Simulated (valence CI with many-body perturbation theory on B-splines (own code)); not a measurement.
E1 line list for Mt4+

Computed by valence CI with perturbative core correlation (CI+MBPT): five valence electrons over a frozen Dirac-Fock core [Rn] 5f14, a basis of 7 s, 7 p, 8 d, 6 f, 4 g, 1 h functions for each j, with the one-electron correlation potential Σ1 (screened to all orders), the two-electron term Σ2, the three-electron term Σ3, Breit, model QED; selected single and double excitations, second order for the rest (own B-spline code, finite nucleus).

No measured spectrum was set against this ion. As an estimate, terms of the open shell hold to 2 to 4 % of their energy, and close levels can change places; different configurations can be misplaced against each other by 1,000 to 8,000 cm⁻¹. Among the levels kept, up to 2000 cm⁻¹ of a level comes from second order outside the variational space, and about a tenth of that is noise between levels of different J, which matters for small intervals.

Lines 251 to 300 of 562 in falling wavelength, among levels below 20.401 eV, chosen from the strongest by gf and those to the six lowest levels. Wavelengths and rates use the calculated energies, so an error of 2000 cm⁻¹ moves a line at 908.1 Å by 1.8 % and its rate by three times that or more. Electric multipoles are in the length gauge, E1 and E2 with the static RPA response of the core. Weak lines are less certain than strong ones. Lines between different terms over intervals too small for the method are left out, as are lines whose strength nearly cancels. Where a level lies close to another of its J and parity, the split of strength between their lines is uncertain. The highest levels of a list are the least certain.

Levels are named by their leading jj configuration (3d3/2^4 stands for four electrons in 3d with j = 3/2), which in mixed levels can hold well under half, so a name can repeat and another be missing. Letters in brackets count levels of one name in rising energy.

```tsv
λ vac (Å)	Upper	Lower	A (s⁻¹)	log gf	Branch %
908.1	(6d3/2^2 6d5/2^2 7p1/2) J=5/2 [b]	(6d3/2^3 6d5/2^2) J=3/2 [a]	2.12e+07	-1.80	1.0
906.9	(6d3/2 6d5/2^3 7p1/2) J=7/2 [c]	(6d3/2^3 6d5/2 7s) J=5/2 [b]	1.04e+08	-0.99	3.6
906.8	(6d3/2 6d5/2^2 7s 7p1/2) J=7/2	(6d3/2^2 6d5/2^2 7s) J=9/2 [a]	1.06e+08	-0.98	6.8
904.7	(6d3/2^2 6d5/2^2 7p1/2) J=7/2 [c]	(6d3/2^3 6d5/2^2) J=7/2 [a]	8.32e+07	-1.09	8.5
903.7	(6d3/2 6d5/2^3 7p1/2) J=7/2 [b]	(6d3/2^2 6d5/2^3) J=7/2 [a]	1.14e+08	-0.95	6.7
903.6	(6d3/2 6d5/2^2 7s 7p1/2) J=9/2	(6d3/2^2 6d5/2^3) J=9/2 [b]	7.69e+07	-1.03	4.4
902.1	(6d3/2^2 6d5/2^2 7p1/2) J=11/2 [b]	(6d3/2^3 6d5/2^2) J=9/2	4.24e+08	-0.21	16.5
902.1	(6d3/2^2 6d5/2 7s 7p1/2) J=11/2	(6d3/2^3 6d5/2 7s) J=9/2	1.23e+08	-0.74	28.7
901.2	(6d3/2 6d5/2^3 7p1/2) J=3/2 [a]	(6d3/2^2 6d5/2^3) J=5/2 [b]	2.32e+08	-0.95	9.3
900.4	(6d3/2^2 6d5/2 7s 7p1/2) J=9/2 [a]	(6d3/2^3 6d5/2^2) J=7/2 [b]	7.79e+07	-1.02	11.0
897.9	(6d3/2^2 6d5/2^2 7p1/2) J=9/2 [e]	(6d3/2^2 6d5/2^3) J=11/2	9.84e+07	-0.92	6.0
897.4	(6d3/2^2 6d5/2 7s 7p1/2) J=5/2 [a]	(6d3/2^3 6d5/2^2) J=3/2 [a]	2.09e+07	-1.82	3.5
895.3	(6d3/2^2 6d5/2^2 7p1/2) J=3/2 [c]	(6d3/2^3 6d5/2^2) J=5/2 [b]	3.14e+08	-0.82	11.7
895.2	(6d3/2 6d5/2^3 7p1/2) J=7/2 [c]	(6d3/2^2 6d5/2^3) J=7/2 [b]	1.61e+08	-0.81	5.7
895.2	(6d3/2 6d5/2^3 7p1/2) J=11/2 [a]	(6d3/2^2 6d5/2^3) J=9/2 [a]	2.75e+08	-0.40	12.1
895.1	(6d3/2 6d5/2^3 7p1/2) J=9/2 [a]	(6d3/2^2 6d5/2^3) J=7/2 [a]	1.01e+08	-0.92	7.0
894.8	(6d3/2^2 6d5/2^2 7p1/2) J=3/2 [d]	(6d3/2^3 6d5/2^2) J=3/2 [b]	6.18e+08	-0.53	26.9
894.4	(6d3/2^3 6d5/2 7p3/2) J=9/2 [b]	(6d3/2^2 6d5/2^2 7s) J=9/2 [a]	1.34e+08	-0.79	1.7
894.1	(6d3/2^2 6d5/2 7s 7p1/2) J=5/2 [f]	(6d3/2^3 6d5/2 7s) J=3/2 [b]	2.97e+08	-0.67	11.6
893.7	(6d3/2^2 6d5/2^2 7p1/2) J=9/2 [e]	(6d3/2^3 6d5/2 7s) J=7/2 [b]	1.81e+08	-0.66	11.1
893.0	(6d3/2^2 6d5/2 7s 7p1/2) J=7/2 [a]	(6d3/2^3 6d5/2 7s) J=9/2	5.64e+08	-0.27	40.5
891.2	(6d3/2^2 6d5/2^2 7p1/2) J=11/2 [b]	(6d3/2^3 6d5/2^2) J=11/2	1.36e+09	0.29	52.9
890.7	(6d3/2^2 6d5/2^2 7p1/2) J=9/2 [c]	(6d3/2^3 6d5/2^2) J=7/2 [a]	3.35e+08	-0.40	22.5
889.2	(6d3/2^2 6d5/2^2 7p1/2) J=5/2 [e]	(6d3/2^3 6d5/2 7s) J=5/2 [a]	1.24e+08	-1.05	6.0
888.3	(6d3/2 6d5/2^3 7p1/2) J=5/2 [a]	(6d3/2^2 6d5/2^3) J=7/2 [b]	1.98e+08	-0.85	7.6
887.3	(6d3/2 6d5/2^3 7p1/2) J=3/2 [a]	(6d3/2^2 6d5/2^3) J=1/2 [b]	5.52e+08	-0.58	22.1
886.9	(6d3/2^3 6d5/2 7p1/2) J=7/2 [b]	(6d3/2^4 6d5/2) J=5/2	1.18e+09	0.05	61.5
886.5	(6d3/2^3 6d5/2 7p3/2) J=7/2 [c]	(6d3/2^3 6d5/2 7s) J=5/2 [b]	1.75e+08	-0.78	2.8
885.7	(6d3/2^2 6d5/2^2 7p1/2) J=5/2 [c]	(6d3/2^3 6d5/2^2) J=3/2 [a]	7.07e+08	-0.30	39.8
885.1	(6d3/2^2 6d5/2^2 7p1/2) J=3/2 [c]	(6d3/2^3 6d5/2 7s) J=3/2 [a]	3.26e+07	-1.82	1.2
884.9	(6d3/2 6d5/2^3 7p1/2) J=11/2 [a]	(6d3/2^2 6d5/2^3) J=11/2	5.79e+08	-0.09	25.5
884.8	(6d3/2^2 6d5/2 7s 7p1/2) J=3/2 [b]	(6d3/2^2 6d5/2^3) J=1/2 [a]	3.76e+08	-0.75	13.0
883.7	(6d3/2^2 6d5/2 7s 7p1/2) J=1/2 [a]	(6d3/2^3 6d5/2 7s) J=3/2 [a]	3.16e+08	-1.13	50.5
883.2	(6d3/2^2 6d5/2^2 7p1/2) J=5/2 [d]	(6d3/2^3 6d5/2 7s) J=3/2 [a]	2.12e+07	-1.83	1.9
882.5	(6d3/2^2 6d5/2^2 7p1/2) J=7/2 [b]	(6d3/2^3 6d5/2^2) J=5/2 [a]	5.53e+08	-0.29	34.9
882.5	(6d3/2^3 6d5/2 7p3/2) J=5/2 [b]	(6d3/2^3 6d5/2 7s) J=3/2 [b]	2.19e+08	-0.81	3.1
881.6	(6d3/2^2 6d5/2^2 7p1/2) J=3/2 [b]	(6d3/2^3 6d5/2^2) J=5/2 [a]	1.32e+08	-1.21	11.7
881.4	(6d3/2^3 6d5/2 7p1/2) J=5/2 [b]	(6d3/2^4 6d5/2) J=5/2	1.32e+09	-0.04	64.0
881.3	(6d3/2^3 6d5/2 7p3/2) J=7/2 [d]	(6d3/2^3 6d5/2 7s) J=5/2 [b]	7.42e+08	-0.16	12.2
880.6	(6d3/2^2 6d5/2 7s 7p1/2) J=5/2 [f]	(6d3/2^2 6d5/2^3) J=5/2 [b]	1.24e+08	-1.06	4.8
880.3	(6d3/2^2 6d5/2 7s 7p1/2) J=5/2 [b]	(6d3/2^3 6d5/2^2) J=7/2 [b]	2.41e+08	-0.77	12.8
879.0	(6d3/2 6d5/2^3 7p1/2) J=9/2 [b]	(6d3/2^2 6d5/2^3) J=9/2 [a]	1.69e+08	-0.71	6.9
878.4	(6d3/2^2 6d5/2^2 7p1/2) J=7/2 [e]	(6d3/2^3 6d5/2^2) J=5/2 [b]	2.28e+08	-0.68	11.4
878.4	(6d3/2 6d5/2^3 7p1/2) J=11/2 [b]	(6d3/2^2 6d5/2^3) J=13/2	9.01e+08	0.10	40.3
876.9	(6d3/2^3 6d5/2 7p3/2) J=11/2	(6d3/2^2 6d5/2^3) J=9/2 [a]	3.47e+08	-0.32	7.0
876.7	(6d3/2^2 6d5/2^2 7p1/2) J=9/2 [e]	(6d3/2^2 6d5/2^3) J=7/2 [a]	3.43e+08	-0.40	21.0
876.3	(6d3/2^2 6d5/2 7s 7p1/2) J=5/2 [d]	(6d3/2^2 6d5/2^3) J=5/2 [a]	1.75e+08	-0.92	7.6
876.0	(6d3/2^3 6d5/2 7p3/2) J=5/2 [c]	(6d3/2^3 6d5/2 7s) J=3/2 [b]	3.72e+08	-0.59	7.2
875.0	(6d3/2^3 6d5/2 7p3/2) J=3/2 [d]	(6d3/2^3 6d5/2 7s) J=5/2 [b]	1.23e+09	-0.25	24.8
874.7	(6d3/2^4 7p3/2) J=3/2	(6d3/2^3 6d5/2^2) J=3/2 [a]	1.65e+08	-1.12	3.4
```

The run behind this took 15 min on one thread of Arm Neoverse V1. The host was shared with other jobs.
